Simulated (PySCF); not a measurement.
Several molecules and their computed UV-vis stick spectra, shuffled. Method: TDDFT CAM-B3LYP/def2-SVPD, vertical, gas phase, core orbitals frozen in the response (PySCF 2.14.0, density-fitted response routines). Geometries: PBE0-D3(BJ)/def2-SVP; one conformer of each isolated species. Triplets are in the Tamm–Dancoff approximation. Relativistic effects are left out although some hold elements past zinc.

A. `[N+]1(C)(C)[C@@H](C[CH2][AlH2-]1)B`
B. `[H][Ga]([H])[CH](C)C`
C. `[NH3+][BH2-]O[SiH3]`
D. `[H][H]`
E. `C=C(C)[C@H]1CCOBO1`

Lowest singlet levels (six at most, fewer where fewer were computed) with oscillator strengths:

1. 4.44 eV (f 0.000); 5.28 eV (f 0.000); 6.76 eV (f 0.001); 7.30 eV (f 0.001); 7.45 eV (f 0.253); 7.52 eV (f 0.000); T1 4.11 eV
2. 6.96 eV (f 0.056); 7.19 eV (f 0.304); 7.69 eV (f 0.067); 7.81 eV (f 0.005); 7.92 eV (f 0.026); 8.02 eV (f 0.021); T1 4.33 eV
3. 5.88 eV (f 0.004); 6.82 eV (f 0.000); 7.30 eV (f 0.076); 7.50 eV (f 0.011); 7.60 eV (f 0.050); 7.70 eV (f 0.017); T1 5.79 eV
4. 12.56 eV (f 0.420); 14.19 eV (f 0.787 summed over 2 states); 16.44 eV (f 0.000); 18.05 eV (f 0.000 summed over 2 states); 20.42 eV (f 0.186); 24.00 eV (f 0.000); T1 10.02 eV
5. 4.88 eV (f 0.002); 5.13 eV (f 0.001); 5.76 eV (f 0.003); 5.95 eV (f 0.001); 6.46 eV (f 0.019); 6.61 eV (f 0.025); T1 4.70 eV

Question: Match each spectrum to its molecule.

Answer: 1 = B, 2 = E, 3 = C, 4 = D, 5 = A.
- A: S1 at 4.88 eV, HOMO→LUMO (98%); Löwdin shares by element: HOMO carbon 50% or more, aluminium 21%, hydrogen 6% or more (atoms not listed hold the other 23%); LUMO boron 52%, hydrogen 20% or more, carbon 12% or more (atoms not listed hold the other 16%); HOMO -8.16 and LUMO -0.87 eV.
- B: S1 at 4.44 eV, HOMO→LUMO (98%); Löwdin shares by element: HOMO carbon 51%, gallium 22% (atoms not listed hold the other 26%); LUMO gallium 60%, hydrogen 19% or more, carbon 6% or more; HOMO -8.51 and LUMO -0.56 eV.
- C: S1 at 5.88 eV, HOMO→LUMO (96%); Löwdin shares by element: HOMO oxygen 37%, hydrogen 27% or more, boron 22%; LUMO hydrogen 47% or more, boron 26% (atoms not listed hold the other 27%); HOMO -8.30 and LUMO 0.39 eV; point group Cs, 1 of its 6 listed states under f = 0.0005.
- D: S1 at 12.56 eV, HOMO→LUMO (100%); HOMO -13.40 and LUMO 2.60 eV; point group D∞h, 4 of its 8 listed states under f = 0.0005.
- E: S1 at 6.96 eV, HOMO→LUMO (74%), HOMO→LUMO+2 (16%); Löwdin shares by element: HOMO carbon 82% or more (atoms not listed hold the other 18%); LUMO boron 22%, carbon 16% or more, hydrogen 8% or more (atoms not listed hold the other 54%); HOMO -8.61 and LUMO 0.95 eV.

Timing: 5 timed runs behind this (TDDFT CAM-B3LYP/def2-SVPD; inputs of 2 to 23 atoms) took 0.2 s to 5.3 min of wall time each (median 35 s), on one thread of various AMD EPYC and Arm Neoverse processors (where recorded). Some hosts were shared with other jobs, which can slow a run.
